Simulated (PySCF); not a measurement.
Record of a relaxation.

Compound: SnClMe3, C3H9ClSn.
Bonds: Sn1–Cl2, Sn1–C3, Sn1–C7, Sn1–C11. Hydrogens: H4, H5, H6 on C3; H8, H9, H10 on C7; H12, H13, H14 on C11.

Computed by this run: PBE0-D3(BJ)/def2-SVP geometry optimisation, gas phase, def2 core potentials past Kr in PySCF 2.14.0; density fitting, grid level 1; the optimiser is geomeTRIC in internal coordinates, started from a GFN2-xTB structure with every atom displaced at random (about 0.03 Å). The frame can shift and turn from step to step; on so coarse a grid that alone can change the energy by a few meV, and forces under 0.02 eV/Å are noise.

Step 0: E = -21598.6992 eV, largest atomic force 4.302 eV/Å
```
atom  x, y, z in Å  |  force x, y, z in eV/Å
Sn1     0.062   -0.075    0.393   -1.801   1.213  -1.157
Cl2    -0.007    0.001    2.709    0.086  -0.037   0.855
C3      2.068    0.001   -0.225    2.324   1.367   1.007
H4      2.726    0.865    0.242   -1.635  -1.296  -0.800
H5      2.211    0.050   -1.308   -0.195   0.003  -0.231
H6      2.588   -0.890    0.141   -0.009  -0.386  -0.063
C7     -1.042    1.834   -0.194    1.344  -1.700   2.282
H8     -2.036    1.822    0.181   -1.346  -0.330   0.671
H9     -1.113    1.945   -1.216    0.090   0.236  -2.909
H10    -0.570    2.695    0.249    0.626   0.515   0.264
C11    -1.085   -1.858   -0.150    0.620   3.441  -2.014
H12    -2.060   -1.807    0.211   -2.141   0.390   0.871
H13    -0.640   -2.668    0.243    1.994  -3.436   1.649
H14    -1.121   -1.958   -1.232    0.043   0.019  -0.424
```

Step 1: E = -21599.3867 eV, largest atomic force 0.703 eV/Å
```
atom  x, y, z in Å  |  force x, y, z in eV/Å
Sn1     0.007   -0.020    0.381    0.436  -0.253   0.183
Cl2    -0.044    0.034    2.761    0.075  -0.033  -0.022
C3      2.059    0.018   -0.229    0.414  -0.326   0.163
H4      2.603    0.861    0.214   -0.136   0.224   0.082
H5      2.175    0.080   -1.321   -0.162  -0.034  -0.024
H6      2.579   -0.889    0.124   -0.135  -0.004  -0.106
C7     -1.001    1.723   -0.176   -0.429   0.556  -0.016
H8     -2.027    1.678    0.220    0.060   0.076  -0.089
H9     -1.034    1.823   -1.271    0.008   0.086   0.037
H10    -0.487    2.585    0.274   -0.066   0.051  -0.135
C11    -1.073   -1.764   -0.163    0.033  -0.139  -0.051
H12    -2.101   -1.677    0.218    0.024  -0.070   0.001
H13    -0.581   -2.645    0.270   -0.101  -0.072  -0.033
H14    -1.095   -1.852   -1.259   -0.023  -0.061   0.011
```

Step 2: E = -21599.4228 eV, largest atomic force 0.522 eV/Å
```
atom  x, y, z in Å  |  force x, y, z in eV/Å
Sn1     0.021   -0.026    0.387   -0.341   0.381  -0.106
Cl2     0.001    0.006    2.770    0.041  -0.014  -0.076
C3      2.074   -0.009   -0.215    0.176  -0.187   0.009
H4      2.592    0.848    0.229   -0.005   0.142   0.057
H5      2.162    0.057   -1.310   -0.072  -0.008   0.010
H6      2.585   -0.924    0.125   -0.088   0.023  -0.033
C7     -1.029    1.797   -0.184    0.091  -0.298   0.068
H8     -2.059    1.763    0.207    0.100  -0.024  -0.045
H9     -1.062    1.904   -1.283    0.031  -0.036   0.140
H10    -0.517    2.668    0.253    0.010  -0.048  -0.036
C11    -1.055   -1.804   -0.163    0.055  -0.036   0.088
H12    -2.085   -1.730    0.222    0.112  -0.045  -0.040
H13    -0.565   -2.695    0.265   -0.099   0.159  -0.060
H14    -1.083   -1.897   -1.259   -0.010  -0.008   0.024
```

Step 3: E = -21599.4365 eV, largest atomic force 0.160 eV/Å
```
atom  x, y, z in Å  |  force x, y, z in eV/Å
Sn1     0.014   -0.015    0.384   -0.146   0.053  -0.037
Cl2     0.007    0.012    2.762    0.027  -0.011   0.004
C3      2.068   -0.006   -0.213    0.138   0.014   0.044
H4      2.581    0.860    0.233   -0.048  -0.040  -0.029
H5      2.145    0.059   -1.309   -0.020   0.001   0.001
H6      2.570   -0.924    0.126   -0.028   0.005  -0.006
C7     -1.019    1.783   -0.180    0.012  -0.062   0.022
H8     -2.048    1.750    0.207    0.011   0.001  -0.015
H9     -1.048    1.884   -1.276    0.008  -0.007   0.025
H10    -0.505    2.653    0.251    0.006   0.001  -0.013
C11    -1.055   -1.795   -0.164    0.052   0.018   0.024
H12    -2.083   -1.730    0.219    0.013  -0.018  -0.007
H13    -0.564   -2.681    0.264   -0.020   0.048  -0.011
H14    -1.083   -1.892   -1.260   -0.006  -0.004   0.000
```

Step 4: E = -21599.4380 eV, largest atomic force 0.024 eV/Å
```
atom  x, y, z in Å  |  force x, y, z in eV/Å
Sn1     0.008   -0.010    0.384    0.002   0.010   0.008
Cl2     0.015    0.009    2.762    0.015  -0.006   0.007
C3      2.067   -0.009   -0.212   -0.013  -0.015  -0.007
H4      2.576    0.856    0.233    0.015   0.018   0.008
H5      2.139    0.055   -1.307    0.002  -0.001  -0.001
H6      2.562   -0.929    0.128   -0.006  -0.005   0.006
C7     -1.021    1.781   -0.180   -0.002   0.016   0.005
H8     -2.050    1.752    0.204   -0.008   0.004  -0.002
H9     -1.047    1.880   -1.275    0.001  -0.003  -0.009
H10    -0.506    2.653    0.247    0.000   0.005  -0.003
C11    -1.051   -1.789   -0.164   -0.001  -0.011  -0.012
H12    -2.079   -1.733    0.219   -0.009  -0.010  -0.001
H13    -0.555   -2.671    0.264    0.006   0.002   0.003
H14    -1.079   -1.888   -1.260   -0.003  -0.003  -0.001
```

Step 5: E = -21599.4383 eV, largest atomic force 0.025 eV/Å
```
atom  x, y, z in Å  |  force x, y, z in eV/Å
Sn1     0.006   -0.007    0.384    0.002  -0.011   0.011
Cl2     0.023    0.008    2.762    0.008  -0.004   0.000
C3      2.065   -0.011   -0.211   -0.023   0.007  -0.006
H4      2.577    0.855    0.233    0.008  -0.004  -0.002
H5      2.136    0.052   -1.307    0.008  -0.001   0.000
H6      2.555   -0.933    0.130    0.002  -0.003   0.006
C7     -1.022    1.785   -0.179   -0.002   0.018   0.001
H8     -2.052    1.758    0.203   -0.005   0.003   0.000
H9     -1.048    1.881   -1.275    0.000  -0.004  -0.008
H10    -0.506    2.657    0.245   -0.001   0.001   0.000
C11    -1.049   -1.789   -0.165   -0.004   0.003  -0.008
H12    -2.078   -1.740    0.218   -0.004  -0.003   0.000
H13    -0.549   -2.668    0.264    0.011  -0.004   0.005
H14    -1.078   -1.890   -1.260    0.002   0.001   0.000
```

**Question.** Summarise the path.

**Answer.** The energy falls by 0.7391 eV from step 0 to step 5; nine tenths of that is first reached at step 1. It falls at every step. The largest force goes from 4.302 to 0.025 eV/Å. Among the bonds Sn1–C7 changes most, from 2.283 to 2.142 Å; the atoms move by 0.083 Å rms after alignment.

**Question.** Follow the three bonds and two angles with the largest change from start to end.

**Answer.** 
```tsv
step	E above end (eV)	largest force (eV/Å)	Sn1–C7 (Å)	C11–H13 (Å)	C3–H4 (Å)	H4–C3–H6 (°)	Sn1–C3–H4 (°)
0	0.7391	4.302	2.283	1.004	1.182	101.4	116.3
1	0.0516	0.703	2.090	1.098	1.096	105.6	111.9
2	0.0156	0.522	2.181	1.104	1.095	107.8	110.2
3	0.0018	0.160	2.149	1.100	1.101	108.6	109.7
4	0.0003	0.024	2.142	1.099	1.098	109.0	109.5
5	0.0000	0.025	2.142	1.098	1.099	109.1	109.5
```

The cost below is that of the whole optimisation. Hardware: one thread of an Arm Neoverse V1 (shared host). Cost: 54 s, 0.49 GiB resident at most.
